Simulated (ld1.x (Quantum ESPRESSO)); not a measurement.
LDA (PZ) PAW dataset for promethium, scalar-relativistic all-electron reference.

* Element: Pm
* Generator: ld1.x (Quantum ESPRESSO) 7.5
* Type: PAW
* Functional: LDA (PZ)
* Relativity: scalar-relativistic
* Frozen core: [Kr] 4d10
* Valence charge: 15
* Reference configuration: 4f5 5s2 5p6 5d0 6s2 6p0
* Partial waves: 5s (bound): rcut 1.85, rcutus 2.25 bohr; 6s (bound): rcut 1.85, rcutus 2.25 bohr; 5p (bound): rcut 2.20, rcutus 2.70 bohr; 6p (bound, empty): rcut 2.20, rcutus 2.70 bohr; 5d (bound, empty): rcut 3.50, rcutus 4.15 bohr; 5d channel at 0.3 Ry: rcut 3.50, rcutus 4.15 bohr; 4f (bound): rcut 0.60, rcutus 0.85 bohr; 4f channel at 3.9 Ry: rcut 0.60, rcutus 0.85 bohr
* Local potential: all-electron potential smoothed inside 2.65 bohr (lloc = -2)
* Core correction: Bessel-smoothed model core, default radius (core density twice the valence density)
* Augmentation charge: PSQ, inside the norm-conserving radii

(1) Does this generation succeed?

Answers

(1) No. ld1.x (Quantum ESPRESSO) 7.5 stopped with "find_q: too many iterations": no Bessel wave vectors were found for the pseudised augmentation function at its matching radius.

Timing: the calculation behind this lasted 0.19 s of wall time on one thread (processor not recorded).
